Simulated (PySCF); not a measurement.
PySCF input (MN15/def2-TZVPD):

```python
from pyscf import gto, scf, dft

mol = gto.M(
    atom='''
    Sr    0.00000000    0.00000000    0.00000000
    ''',
    basis='def2-tzvpd',
    ecp='def2-tzvp',
    charge=0,
    spin=0,
    verbose=4,
)

mf = dft.RKS(mol, xc='mn15').density_fit(auxbasis='def2-universal-jkfit')
mf.grids.level = 4
mf.conv_tol = 1e-9
mf.max_cycle = 100
mf.max_memory = 1500
mf.kernel()
if not mf.converged:
    mf = mf.newton()
    mf.kernel(mf.make_rdm1())
mf.analyze()
```

Output:

```
PySCF version 2.14.0

[INPUT] verbose = 4
[INPUT] num. atoms = 1
[INPUT] num. electrons = 10
[INPUT] charge = 0
[INPUT] spin (= nelec alpha-beta = 2S) = 0
[INPUT] symmetry False subgroup None
[INPUT] Mole.unit = angstrom
[INPUT] Symbol           X                Y                Z      unit          X                Y                Z       unit  Magmom
[INPUT]  1 Sr     0.000000000000   0.000000000000   0.000000000000 AA    0.000000000000   0.000000000000   0.000000000000 Bohr   0.0

nuclear repulsion = 0
number of shells = 13
number of NR pGTOs = 53
number of NR cGTOs = 33
basis = def2-tzvpd
ecp = def2-tzvp

******** <class 'pyscf.df.df_jk.DFRKS'> ********
method = DFRKS
initial guess = minao
damping factor = 0
level_shift factor = 0
DIIS = <class 'pyscf.scf.diis.CDIIS'>
diis_start_cycle = 1
diis_space = 8
diis_damp = 0
SCF conv_tol = 1e-09
SCF conv_tol_grad = None
SCF max_cycles = 100
direct_scf = False
XC library pyscf.dft.libxc version 7.1.2
    S. Lehtola, C. Steigemann, M. J. T. Oliveira, and M. A. L. Marques,  SoftwareX 7, 1–5 (2018)
XC functionals = mn15
    H. S. Yu, X. He, S. L. Li, and D. G. Truhlar,  Chem. Sci. 7, 5032–5051 (2016)
    H. S. Yu, X. He, S. L. Li, and D. G. Truhlar,  Chem. Sci. 7, 5032–5051 (2016)
radial grids:
    Treutler-Ahlrichs [JCP 102, 346 (1995); DOI:10.1063/1.469408] (M4) radial grids

becke partition: Becke, JCP 88, 2547 (1988); DOI:10.1063/1.454033
pruning grids: <function nwchem_prune>
grids dens level: 4
symmetrized grids: False
atomic radii adjust function: <function treutler_atomic_radii_adjust>
small_rho_cutoff = 0
Set gradient conv threshold to 3.16228e-05
Initial guess from minao.
tot grids = 32128
******** <class 'pyscf.df.df.DF'> ********
auxbasis = def2-universal-jkfit
init E= -29.0298602137368
  HOMO = -0.299581948032292  LUMO = -0.175969416602063  gap/eV = 3.36367
cycle= 1 E= -30.6255558118092  delta_E= -1.6  |g|= 0.301  |ddm|= 1.94
  HOMO = -0.14393185901632  LUMO = 0.00238648872247851  gap/eV = 3.98153
cycle= 2 E= -30.6514442229034  delta_E= -0.0259  |g|= 0.115  |ddm|= 1.57
  HOMO = -0.16286322748715  LUMO = -0.0125127175538624  gap/eV = 4.09125
cycle= 3 E= -30.6546626530386  delta_E= -0.00322  |g|= 0.00509  |ddm|= 0.27
  HOMO = -0.165949091446062  LUMO = -0.016445694709068  gap/eV = 4.06819
cycle= 4 E= -30.6547078336368  delta_E= -4.52e-05  |g|= 0.0014  |ddm|= 0.0964
  HOMO = -0.16695871141214  LUMO = -0.0177638188975732  gap/eV = 4.05980
cycle= 5 E= -30.6547103660103  delta_E= -2.53e-06  |g|= 2.59e-05  |ddm|= 0.0284
  HOMO = -0.166955855696165  LUMO = -0.0177576079613964  gap/eV = 4.05989
cycle= 6 E= -30.6547103663989  delta_E= -3.89e-10  |g|= 2.08e-06  |ddm|= 0.000161
  HOMO = -0.166956334833431  LUMO = -0.0177581133834454  gap/eV = 4.05989
Extra cycle  E= -30.6547103664024  delta_E= -3.49e-12  |g|= 3.5e-07  |ddm|= 2.63e-05
converged SCF energy = -30.6547103664024
**** SCF Summaries ****
Total Energy =                         -30.654710366402359
Nuclear Repulsion Energy =               0.000000000000000
One-electron Energy =                  -49.970801097826850
Two-electron Energy =                   19.316090731424492
Two-electron Coulomb Energy =           23.501943950902835
DFT Exchange-Correlation Energy =       -4.185853219478342
HOMO-LUMO gap [eV] =                     4.059890397373003
**** MO energy ****
MO #1   energy= -1.65497444465148  occ= 2
MO #2   energy= -0.936451068610929 occ= 2
MO #3   energy= -0.936451068610927 occ= 2
MO #4   energy= -0.936451068610926 occ= 2
MO #5   energy= -0.166956334833431 occ= 2
MO #6   energy= -0.0177581133834454 occ= 0
MO #7   energy= -0.0177581133834439 occ= 0
MO #8   energy= -0.0177581133834437 occ= 0
MO #9   energy= 0.00726507446388253 occ= 0
MO #10  energy= 0.00726507446388375 occ= 0
MO #11  energy= 0.00726507446388687 occ= 0
MO #12  energy= 0.00726507446388734 occ= 0
MO #13  energy= 0.00726507446388835 occ= 0
MO #14  energy= 0.0658509924596478 occ= 0
MO #15  energy= 0.119357895512788  occ= 0
MO #16  energy= 0.119357895512788  occ= 0
MO #17  energy= 0.11935789551279   occ= 0
MO #18  energy= 0.119357895512793  occ= 0
MO #19  energy= 0.119357895512794  occ= 0
MO #20  energy= 0.140803484682351  occ= 0
MO #21  energy= 0.140803484682353  occ= 0
MO #22  energy= 0.140803484682357  occ= 0
MO #23  energy= 0.576886075111589  occ= 0
MO #24  energy= 0.576886075111591  occ= 0
MO #25  energy= 0.576886075111593  occ= 0
MO #26  energy= 0.576886075111599  occ= 0
MO #27  energy= 0.576886075111601  occ= 0
MO #28  energy= 0.855709713210867  occ= 0
MO #29  energy= 0.855709713210871  occ= 0
MO #30  energy= 0.855709713210872  occ= 0
MO #31  energy= 0.886977444062655  occ= 0
MO #32  energy= 17.1681984876979   occ= 0
MO #33  energy= 69.9356500124147   occ= 0
 ** Mulliken pop on meta-lowdin orthogonal AOs  **
 ** Mulliken pop  **
pop of  0 Sr 4s           1.96934
pop of  0 Sr 5s           1.98649
pop of  0 Sr 6s           0.00547
pop of  0 Sr 7s           0.00099
pop of  0 Sr 8s           0.00857
pop of  0 Sr 9s           0.02914
pop of  0 Sr 4px          0.91283
pop of  0 Sr 4py          1.43843
pop of  0 Sr 4pz          1.43843
pop of  0 Sr 5px          0.47116
pop of  0 Sr 5py          0.34483
pop of  0 Sr 5pz          0.34483
pop of  0 Sr 6px          0.59978
pop of  0 Sr 6py          0.04632
pop of  0 Sr 6pz          0.04632
pop of  0 Sr 7px          0.01623
pop of  0 Sr 7py          0.17041
pop of  0 Sr 7pz          0.17041
pop of  0 Sr 4dxy         0.00000
pop of  0 Sr 4dyz         0.00000
pop of  0 Sr 4dz^2        0.00000
pop of  0 Sr 4dxz         0.00000
pop of  0 Sr 4dx2-y2      0.00000
pop of  0 Sr 5dxy         0.00000
pop of  0 Sr 5dyz         0.00000
pop of  0 Sr 5dz^2        0.00000
pop of  0 Sr 5dxz         0.00000
pop of  0 Sr 5dx2-y2      0.00000
pop of  0 Sr 6dxy         0.00000
pop of  0 Sr 6dyz         0.00000
pop of  0 Sr 6dz^2        0.00000
pop of  0 Sr 6dxz         0.00000
pop of  0 Sr 6dx2-y2      0.00000
 ** Mulliken atomic charges  **
charge of    0Sr =      0.00000
Dipole moment(X, Y, Z, Debye):  0.00000, -0.00000, -0.00000
```

The uneven px, py and pz populations, and their spread over the 4p to 7p labels, are an artefact of the meta-Löwdin orbitals used in the analysis. The atom is spherical, 4s² 4p⁶ 5s² outside the ECP core, as the three degenerate, filled 4p levels (MO #2 to #4) show.
